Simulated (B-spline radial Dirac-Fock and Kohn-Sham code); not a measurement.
# Ionisation of each subshell: Bh⁷⁴⁺

System: bohrium as Bh⁷⁴⁺, configuration [Ar] 3d10 4s2 4p3 (predicted ground configuration); nuclear rms radius 5.9733 fm (A = 270).

Input file task.json (cfg lists n, l and occupation; rrms is the nuclear radius in fm):

```json
{"items": [{
  "Z": 107,
  "q": 74,
  "cfg": [[1, 0, 2], [2, 0, 2], [2, 1, 6], [3, 0, 2], [3, 1, 6], [3, 2, 10], [4, 0, 2], [4, 1, 3]],
  "A": 270,
  "rrms": 5.9733,
  "do": ["binding"]
}]}
```

Launch: `python xray_run.py task.json out`

Level of theory: Dirac-Fock energy differences between relaxed states, corrected for Breit and QED terms; a radial B-spline solver. Correlation energy is missing from these numbers. Energies are counted from the vacuum level. Subshells whose hole state is unreliable or did not converge are left out.

All terms are in eV, carry their sign (relaxation lowers the binding energy) and add up to the binding energy; ⟨r⟩ is the mean radius of the orbital in the initial state.

| subshell | −ε (Koopmans) | relaxation | Breit | self-energy | vacuum polarisation | binding energy | ⟨r⟩ (bohr) |
| --- | --- | --- | --- | --- | --- | --- | --- |
| K (1s) | 175410.2 | -72.35 | -828.60 | -655.52 | 210.21 | 174063.9 | 0.011 |
| L1 (2s) | 39145.1 | -26.21 | -114.43 | -121.21 | 38.73 | 38922.0 | 0.044 |
| L3 (2p3/2) | 29704.2 | -23.81 | -86.72 | -11.34 | -1.00 | 29581.4 | 0.047 |
| M1 (3s) | 13942.0 | -5.33 | -26.87 | -29.28 | 9.61 | 13890.1 | 0.114 |
| M3 (3p3/2) | 11373.3 | -4.41 | -19.41 | -3.57 | -0.32 | 11345.6 | 0.126 |
| M4 (3d3/2) | 10706.8 | -6.27 | -18.44 | 1.32 | -0.36 | 10683.0 | 0.108 |
| M5 (3d5/2) | 10321.6 | -5.45 | -12.69 | 0.43 | -0.33 | 10303.6 | 0.114 |
| N1 (4s) | 6777.1 | -0.64 | -9.38 | -10.04 | 3.31 | 6760.3 | 0.228 |
| N2,3 (4p) | 6084.4 | -0.59 | -9.16 | -1.59 | 0.19 | 6073.3 | 0.251 |

For the deepest level, K (1s), the Breit terms make up -0.476 % of the binding energy, QED -0.256 % and orbital relaxation -0.042 %.

Going to the tabulated ground configuration of the next ion removes an electron from N2,3 (4p), computed at 6073.3 eV. NIST lists 5830 ± 90 eV as the ionisation energy of this species (theoretical), -243.30 eV from the computed value. Where a p, d or f shell is open in either ion the computed value averages over both j values and all terms, while the table refers to the lowest levels; that difference holds spin-orbit splitting (largest in heavy or highly charged ions), term energies where several electrons share open shells, and correlation, and it can reach 10 % or more.
